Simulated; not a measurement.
C2F3, charge +1, singlet, at a GFN2-xTB geometry (a state made from the parent by changing its charge).

Here is a job for the program.
Input:
```yaml
crystal:
  periodic: [false, false, false]
  atoms:
    - {symbol: F, position_ang: [1.15534573, -0.27859123, 1.65921878]}
    - {symbol: C, position_ang: [0.64791534, -0.21945991, 0.54912857]}
    - {symbol: C, position_ang: [-0.30479253, 0.09007091, -0.33774232]}
    - {symbol: F, position_ang: [-0.22913886, 1.14836299, -1.06021752]}
    - {symbol: F, position_ang: [-1.15495540, -0.78351243, -0.73992543]}
basis:
  gaussian:
    orbitals: aug-cc-pVDZ
total_charge: 1
magnetization: {spin_polarized: false}
correlation: {method: ccsd, diis_vectors: 2}
```

Task: What does this run give for the MP2 correlation energy, number of basis functions, T1 diagnostic, total energy?

Result: 
```yaml
MP2 correlation energy: -0.8301 Eh
number_of_basis_functions: 115
T1 diagnostic: 0.021
total_energy: -374.4372 Eh
```
